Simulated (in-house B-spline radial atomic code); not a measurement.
Results of a calculation; reference values are marked as such.
Extrapolating the RPA correlation energy in partial waves: Fr⁴⁺

All-electron RPA on PBE0 orbitals from a B-spline radial code for spherical atoms, scalar-relativistic (spin-free one-electron X2C), finite nucleus, configuration [Xe] 4f14 5d10 6s2 6p3, highest spin. Without the two-electron picture change, the correlation of inner shells comes somewhat too large for so heavy an element. Spin-orbit coupling, left out, splits p levels strongly here. With empty states up to angular momentum L the sums are:

```json
{"L": "5", "E_c(L) (hartree)": "-6.370821"}
{"L": "6", "E_c(L) (hartree)": "-6.789264"}
{"L": "7", "E_c(L) (hartree)": "-7.017262"}
{"L": "8", "E_c(L) (hartree)": "-7.147369"}
{"L": "9", "E_c(L) (hartree)": "-7.224539"}
```

For large l each further wave adds A/(l + 1/2)⁴, because the basis must build the cusp where two electrons meet.

Problem. Estimate the limit from L = 8 and L = 9.

Solution. Wave 9 adds -0.077170, against a sum of (l + 1/2)⁻⁴ of 1.22774e-04, so A = -628.55. The sum over l > 9 is ζ(4, 10.5) = 3.3168e-04, close to 1/(3 × 10³) = 3.3333e-04. The tail is -0.208480 and the limit -7.43302 hartree.

Problem. How good is the estimate?

Solution. A run to L = 11 sums to -7.30313 and extrapolates to -7.40652 hartree, 10.91 millihartree from the run before, so it has not settled and is itself too deep. The estimate differs from that by -26.50 millihartree, while the bare sum at L = 9 misses 182.0 millihartree (2.5 %).

Timing: 7 timed runs behind this took 7.6 to 14 s of wall time each (median 11 s), on one thread (processor not recorded).
